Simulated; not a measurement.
Start from `C[N](C)[Ge][N](C)C` and change one atom or group to get `C[N](C)[GeH]`.

PBE0-D4/def2-TZVP geometries, multiplicity 1. Each molecule was computed in one conformer, which needn't be the lowest.

Scalar relativity is left out up to krypton.

```json
{"property": "HOMO–LUMO gap (ωB97M-V/def2-TZVPP) / eV", "`C[N](C)[Ge][N](C)C`": "8.97"}
{"property": "LUMO energy (ωB97M-V/def2-TZVPP) / eV", "`C[N](C)[Ge][N](C)C`": "0.96"}
{"property": "HOMO energy (PBE0/def2-TZVPP) / eV", "`C[N](C)[Ge][N](C)C`": "-5.82"}
{"property": "HOMO energy (B3LYP/def2-TZVPP) / eV", "`C[N](C)[Ge][N](C)C`": "-5.62"}
{"property": "size of the dipole moment (PBE/def2-TZVPP) / D", "`C[N](C)[Ge][N](C)C`": "1.27"}
{"property": "HOMO energy (ωB97M-V/def2-TZVPP) / eV", "`C[N](C)[Ge][N](C)C`": "-8.01"}
```

(1) What does the change do to each property? (Estimate.)

Answers

(1) The program gave:
```json
{"property": "HOMO–LUMO gap (ωB97M-V/def2-TZVPP) / eV", "`C[N](C)[GeH]`": "8.93", "shift": "-0.04"}
{"property": "LUMO energy (ωB97M-V/def2-TZVPP) / eV", "`C[N](C)[GeH]`": "0.33", "shift": "-0.63"}
{"property": "HOMO energy (PBE0/def2-TZVPP) / eV", "`C[N](C)[GeH]`": "-6.42", "shift": "-0.60"}
{"property": "HOMO energy (B3LYP/def2-TZVPP) / eV", "`C[N](C)[GeH]`": "-6.25", "shift": "-0.63"}
{"property": "size of the dipole moment (PBE/def2-TZVPP) / D", "`C[N](C)[GeH]`": "1.86", "shift": "0.59"}
{"property": "HOMO energy (ωB97M-V/def2-TZVPP) / eV", "`C[N](C)[GeH]`": "-8.60", "shift": "-0.59"}
```

With PBE0 the HOMO falls by 0.60 eV and the LUMO falls by 0.69 eV, so the gap narrows by about 0.09 eV. PBE moves the HOMO by -0.68 eV and ωB97M-V by -0.59 eV. Dipoles are sizes alone; their direction can turn.

B3LYP here is the variant with VWN-RPA as its local correlation; programs differ in this.

Positive LUMOs are unbound, so they and the gaps depend on the basis.

Wall-clock times of runs on species here (11 to 19 atoms): PBE0-D4/def2-TZVPP single point (2 runs), 1.2 to 8 s each on 2 to 4 threads, plus one NVIDIA H100 GPU for one of the runs; wB97M-V/def2-TZVPP single point (2 runs), 4.1 to 7 s each on 2 to 4 threads, plus one NVIDIA H100 GPU for one of the runs; PBE0-D4/def2-TZVP relaxation (2 runs), 7.5 to 18 s each on 2 to 4 threads, plus one NVIDIA H100 GPU for one of the runs; PBE0-D4/def2-TZVP vibrational analysis, 57 s on 4 threads. They ran on AMD EPYC 7R13 or AMD EPYC 9R45. The hosts and some GPUs were shared, and the program was a development build.
